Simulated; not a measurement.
A set of 12 reactions (bond dissociation), with CCSD(T)/CBS values in kJ/mol:

```json
{"reaction": "`CO[SiH2]N[SiH2]F` → `CO[SiH2][NH]`• + `F[SiH2]`•", "ΔE": "523.3"}
{"reaction": "`CN[SiH](F)Br` → `C[NH]`• + `F[SiH]Br`•", "ΔE": "468.7"}
{"reaction": "`[F][Al]([SH])[Cl]` → `[SH][Al][Cl]`• + F•", "ΔE": "661.0"}
{"reaction": "`OCS[SiH3]` → `[CH2]O`• + `[SiH3][S]`•", "ΔE": "312.7"}
{"reaction": "`C[O][Ga]([OH])[OH]` → `C[O][Ga][OH]`• + `[OH]`•", "ΔE": "467.2"}
{"reaction": "`CB(O)[SiH3]` → `C[B][SiH3]`• + `[OH]`•", "ΔE": "630.2"}
{"reaction": "`N[SiH](Cl)Cl` → H• + `[NH][SiH](Cl)Cl`•", "ΔE": "507.5"}
{"reaction": "`BN[SiH2]O` → `[BH2]`• + `[NH][SiH2]O`•", "ΔE": "634.0"}
{"reaction": "`CC(C)[O][AlH][Cl]` → `C[CH]C`• + `[O][AlH][Cl]`•", "ΔE": "444.4"}
{"reaction": "`F[SiH](Cl)Cl` → Cl• + `F[SiH]Cl`•", "ΔE": "491.1"}
{"reaction": "`[SH][In]([SH])[Cl]` → Cl• + `[SH][In][SH]`•", "ΔE": "394.5"}
{"reaction": "`C[O][GeH]([OH])[O]C` → `C[O][GeH][OH]`• + `C[O]`•", "ΔE": "433.0"}
```

Program: an electronic-structure code. Geometries: PBE0-D4/def2-TZVP. ΔE: electronic, gas phase. CCSD(T)/CBS adds triple-zeta CCSD(T) − MP2 to the extrapolated MP2 energy (def2 sets, frozen cores). This one scheme is used for every species, atoms too. DFT in def2-TZVPP. Open shells (•) are unrestricted, without spin–orbit coupling. Spin–orbit coupling would lower the free atoms: a little for Cl, F. Elements past krypton have def2 core potentials. Bonds to Br, Ga, Ge, In are less sure, by a few kJ/mol each and by 10 to 20 or more in all where they break to atoms, as the def2 sets lack core-valence functions. Scalar relativity is left out up to krypton. One conformer a species, not always the lowest.

Question: Give the mean, mean absolute and largest difference (level minus CCSD(T)/CBS, kJ/mol) for: PBE-D4, r2SCAN-D4, PBE0-D4, ωB97X-V, ωB97M-V, PBE, r2SCAN, HF/def2-TZVPP, MP2/def2-TZVPP, CCSD/def2-TZVPP, CCSD(T)/def2-TZVPP, MP2/def2-QZVPP, SCS-MP2/def2-QZVPP, HF/CBS(def2). (An estimate is asked.)

Answer: Computed: 
```csv
level,mean,mean absolute,largest
PBE-D4,-22.9,22.9,-56.5
r2SCAN-D4,-31.7,31.7,-53.3
PBE0-D4,-24.3,24.3,-45.2
ωB97X-V,-9.9,9.9,-23.5
ωB97M-V,-7.0,8.1,-27.8
PBE,-29.6,29.6,-66.1
r2SCAN,-33.6,33.6,-56.2
HF/def2-TZVPP,-142.3,142.3,-173.3
MP2/def2-TZVPP,13.5,13.5,27.0
CCSD/def2-TZVPP,-24.2,24.2,-28.7
CCSD(T)/def2-TZVPP,-14.2,14.2,-20.5
MP2/def2-QZVPP,21.7,21.7,33.6
SCS-MP2/def2-QZVPP,10.5,10.5,20.4
HF/CBS(def2),-142.0,142.0,-173.5
```

The largest T1 diagnostic in the set is 0.019, for `C[O]`• (customary mark 0.045).

CCSD(T)/CBS is a level of theory with its own doubt, and the functionals carry their triple-zeta basis error, so these figures describe this set and don't rank the functionals.

Wall times of runs on species here (2 to 14 atoms): PBE-D4/def2-TZVPP single point (31 runs), 0.61 to 11 s each on 2 to 4 threads, plus one NVIDIA H100 GPU for 2 of the runs; wB97X-V/def2-TZVPP single point (31 runs), 0.86 to 35 s each on 2 to 4 threads, plus one NVIDIA H100 GPU for 2 of the runs; MP2/def2-QZVPP single point (24 runs), 3.6 to 46 s each on 2 to 4 threads, plus one NVIDIA H100 GPU for 5 of the runs; PBE0-D4/def2-TZVP vibrational analysis (25 runs), 1.7 s to 4 min each on 2 to 4 threads, plus one NVIDIA H100 GPU for one of the runs. They ran on various AMD EPYC, Arm Neoverse and Intel Xeon processors (where recorded). Some hosts and some GPUs were shared, so the times are rough. The program was a development build.
